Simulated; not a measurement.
Isoelectronic series with 54 electrons, each ion in its NIST ground configuration. All-electron calculation, Dirac Kohn-Sham, PBE, spin-unpolarised, spherical densities, point nucleus; open shells are shared between the two j in proportion to 2j + 1. Program: a radial shooting solver on a logarithmic mesh with Libxc functionals. Total energies (hartree) and orbital eigenvalues (eV) (* marks an orbital that is empty in some or all of the ions):

ion    configuration  E (hartree)     5p1/2*     5s1/2*      4f7/2      4f5/2      4d5/2
Pa37+  [Kr] 4d10 4f8  -26553.6032  -1266.092  -1335.225  -1576.558  -1589.622  -1899.831
U38+   [Kr] 4d10 4f8  -27282.5544  -1326.963  -1398.091  -1653.953  -1667.936  -1984.321
Np39+  [Kr] 4d10 4f8  -28024.8745  -1389.395  -1462.547  -1733.052  -1747.998  -2070.555
Pu40+  [Kr] 4d10 4f8  -28780.8233  -1453.410  -1528.612  -1813.852  -1829.809  -2158.535
Am41+  [Kr] 4d10 4f8  -29550.6755  -1519.028  -1596.312  -1896.351  -1913.367  -2248.260
Cm42+  [Kr] 4d10 4f8  -30334.7215  -1586.275  -1665.671  -1980.547  -1998.672  -2339.729
Bk43+  [Kr] 4d10 4f8  -31133.2690  -1655.174  -1736.715  -2066.438  -2085.723  -2432.943
Cf44+  [Kr] 4d10 4f8  -31946.6442  -1725.753  -1809.473  -2154.022  -2174.520  -2527.901
Es45+  [Kr] 4d10 4f8  -32775.1936  -1798.039  -1883.973  -2243.296  -2265.062  -2624.604
Fm46+  [Kr] 4d10 4f8  -33619.2859  -1872.063  -1960.248  -2334.260  -2357.350  -2723.050
Md47+  [Kr] 4d10 4f8  -34479.3137  -1947.854  -2038.330  -2426.912  -2451.383  -2823.242
No48+  [Kr] 4d10 4f8  -35355.6962  -2025.448  -2118.254  -2521.249  -2547.161  -2925.177
Lr49+  [Kr] 4d10 4f8  -36248.8815  -2104.879  -2200.059  -2617.270  -2644.683  -3028.858

Time and hardware: 13 timed runs behind this took 0.11 to 0.14 s of wall time each (median 0.13 s), on one thread (processor not recorded).
